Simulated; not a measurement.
A set of 12 reactions (ligand exchange), with CCSD(T)/CBS values in kJ/mol:

```json
{"reaction": "`[AlH2][NH][SiH2][SiH3]` + `[SiH3]S` → `[AlH2][S][SiH3]` + `N[SiH2][SiH3]`", "ΔE": "-17.8"}
{"reaction": "`OBCO` + HCl → `OCBCl` + H₂O", "ΔE": "42.4"}
{"reaction": "`OB([SiH3])CI` + `N[SiH3]` → `OB([SiH3])N[SiH3]` + `CI`", "ΔE": "-99.8"}
{"reaction": "`[NH2][In]([OH])[SH]` + `O[SiH3]` → `[NH2][In]([SH])[O][SiH3]` + H₂O", "ΔE": "-26.4"}
{"reaction": "`[F][Sn]([F])([F])[SiH3]` + H₂S → `[F][Sn]([F])([F])[SH]` + SiH₄", "ΔE": "-8.4"}
{"reaction": "`CC(F)[SiH2]F` + `BC(=C)O` → `BC(=C)O[SiH2]F` + `CCF`", "ΔE": "-122.0"}
{"reaction": "`N[AsH][SiH3]` + CH₃OH → `CO[AsH][SiH3]` + NH₃", "ΔE": "-11.4"}
{"reaction": "`B/C=C1\\O[SiH2]1` + `[NH2][Al]([F])[SH]` → `B[NH][Al]([F])[SH]` + `C=C1O[SiH2]1`", "ΔE": "-83.6"}
{"reaction": "`B[CH](F)[GeH3]` + `CO[SiH2]N` → `BN[SiH2]OC` + `F[CH2][GeH3]`", "ΔE": "-110.5"}
{"reaction": "`C[SiH2]O[SiH3]` + `S[SiH]1CO1` → `[SiH3]S[SiH]1CO1` + `C[SiH2]O`", "ΔE": "44.3"}
{"reaction": "`BO[Si](O)(O)O` + `CB(N)N` → `BNB(C)N` + `O[Si](O)(O)O`", "ΔE": "-4.4"}
{"reaction": "`[F][GeH2][InH2]` + NH₃ → `[NH2][GeH2][F]` + `[InH3]`", "ΔE": "27.6"}
```

Isolated molecules relaxed with PBE0-D4/def2-TZVP; ΔE leaves out vibrations. CCSD(T)/CBS adds triple-zeta CCSD(T) − MP2 to the extrapolated MP2 energy (def2 sets, frozen cores). This one scheme is used for every species. DFT in def2-TZVPP. def2 core potentials past Kr. For As, Ge, I, In, Sn outer-core shells are correlated without core-valence functions, which leaves a few kJ/mol of doubt a bond. Scalar relativity is left out up to krypton. Each species was taken in one conformer, which may not be the lowest. Close contacts that the SMILES don't draw, and that count in the energies: H···Al 2.02 Å in `B[NH][Al]([F])[SH]`.

Task: Give the mean, mean absolute and largest difference (level minus CCSD(T)/CBS, kJ/mol) for: PBE-D4, r2SCAN-D4, ωB97X-V, ωB97M-V, PBE, HF/def2-TZVPP, MP2/def2-TZVPP, SCS-MP2/def2-TZVPP, CCSD(T)/def2-TZVPP, MP2/def2-QZVPP, SCS-MP2/def2-QZVPP, HF/CBS(def2), MP2/CBS(def2), CCSD/CBS(def2). (An estimate is asked.)

Result: Computed: 
```csv
level,mean,mean absolute,largest
PBE-D4,3.0,7.2,17.6
r2SCAN-D4,1.1,3.0,7.7
ωB97X-V,0.8,3.0,-7.7
ωB97M-V,1.0,2.3,5.8
PBE,3.6,7.0,18.3
HF/def2-TZVPP,-0.7,12.7,23.7
MP2/def2-TZVPP,-1.2,2.3,-8.4
SCS-MP2/def2-TZVPP,-0.8,4.8,-11.0
CCSD(T)/def2-TZVPP,-0.3,2.4,-7.8
MP2/def2-QZVPP,-1.0,1.9,-4.7
SCS-MP2/def2-QZVPP,-0.8,3.8,-7.2
HF/CBS(def2),-0.7,13.2,26.2
MP2/CBS(def2),-0.9,2.1,-4.4
CCSD/CBS(def2),0.5,1.7,4.3
```

The largest T1 diagnostic in the set is 0.016, for `B/C=C1\O[SiH2]1` (customary mark 0.02).

CCSD(T)/CBS is a level of theory with its own doubt, and the functionals carry their triple-zeta basis error, so these figures describe this set and don't rank the functionals.

Wall times of runs on species here (2 to 13 atoms): PBE-D4/def2-TZVPP single point (46 runs), 0.2 to 13 s each on 2 to 4 threads; r2SCAN-D4/def2-TZVPP single point (46 runs), 0.45 to 23 s each on 2 to 4 threads; wB97X-V/def2-TZVPP single point (46 runs), 0.45 to 33 s each on 2 to 4 threads; MP2/def2-QZVPP single point (31 runs), 4.3 to 74 s each on 2 to 4 threads, plus one NVIDIA H100 GPU for 2 of the runs; PBE0-D4/def2-TZVP relaxation (46 runs), 0.6 s to 2.6 min each on 2 to 4 threads, plus one NVIDIA H100 GPU for 2 of the runs; PBE0-D4/def2-TZVP vibrational analysis (35 runs), 0.8 s to 13 min each on 2 to 4 threads. They ran on various AMD EPYC, Arm Neoverse and Intel Xeon processors (where recorded). Some hosts and some GPUs were shared, so the times are rough. The program was a development build.
